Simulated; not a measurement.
All-electron atom: In III in [Kr] 4d10 5d1 (not the ground configuration).

Method: Dirac Kohn-Sham, exchange-only LDA, spin-unpolarised, spherical densities, point nucleus; open shells are shared between the two j in proportion to 2j + 1; computed with a radial shooting solver on a logarithmic mesh with Libxc functionals.

Energy parts (hartree):
part                    energy
total              -5871.91880
kinetic             6172.00362
electron-nucleus  -14225.00794
Hartree             2330.47820
exchange            -149.39268

Orbitals (lengths in bohr, moments of r in powers of bohr):
1s1/2: occ. 2; eigenvalue (hartree) -1018.820; <1/r> 51.81; <r> 0.02974
2s1/2: occ. 2; eigenvalue (hartree) -153.1703; <1/r> 11.99; <r> 0.1282
2p1/2: occ. 2; eigenvalue (hartree) -142.9692; <1/r> 11.98; <r> 0.1085
2p3/2: occ. 4; eigenvalue (hartree) -135.2313; <1/r> 11.19; <r> 0.1138
3s1/2: occ. 2; eigenvalue (hartree) -29.66161; <1/r> 4.220; <r> 0.3490
3p1/2: occ. 2; eigenvalue (hartree) -25.53932; <1/r> 4.131; <r> 0.3399
3p3/2: occ. 4; eigenvalue (hartree) -24.14220; <1/r> 3.937; <r> 0.3510
3d3/2: occ. 4; eigenvalue (hartree) -16.82209; <1/r> 3.783; <r> 0.3226
3d5/2: occ. 6; eigenvalue (hartree) -16.53558; <1/r> 3.733; <r> 0.3261
4s1/2: occ. 2; eigenvalue (hartree) -5.15262; <1/r> 1.647; <r> 0.8478
4p1/2: occ. 2; eigenvalue (hartree) -3.80320; <1/r> 1.529; <r> 0.9003
4p3/2: occ. 4; eigenvalue (hartree) -3.55593; <1/r> 1.465; <r> 0.9311
4d3/2: occ. 4; eigenvalue (hartree) -1.46460; <1/r> 1.162; <r> 1.152
4d5/2: occ. 6; eigenvalue (hartree) -1.43204; <1/r> 1.146; <r> 1.167
4f5/2: occ. 0; eigenvalue (hartree) -0.18680; <1/r> 0.2014; <r> 5.830
4f7/2: occ. 0; eigenvalue (hartree) -0.18679; <1/r> 0.2013; <r> 5.831
5s1/2: occ. 0; eigenvalue (hartree) -0.94829; <1/r> 0.5658; <r> 2.287
5p1/2: occ. 0; eigenvalue (hartree) -0.67609; <1/r> 0.4736; <r> 2.704
5p3/2: occ. 0; eigenvalue (hartree) -0.65201; <1/r> 0.4576; <r> 2.790
5d3/2: occ. 0.4; eigenvalue (hartree) -0.33670; <1/r> 0.2981; <r> 4.231
5d5/2: occ. 0.6; eigenvalue (hartree) -0.33457; <1/r> 0.2963; <r> 4.260
6d3/2: occ. 0; eigenvalue (hartree) -0.15976; <1/r> 0.1587; <r> 8.520
6d5/2: occ. 0; eigenvalue (hartree) -0.15893; <1/r> 0.1579; <r> 8.565

The highest occupied level is 5d5/2 at -9.104 eV. The configuration is held as typed, so some empty levels lie below it. Summed over all electrons, <r^2> = 46.37 bohr^2, which gives a Langevin (diamagnetic) susceptibility term of -36.7 x 10^-6 cm^3/mol.

Timing: the run behind this needed 0.14 s of wall time on one thread (processor not recorded).
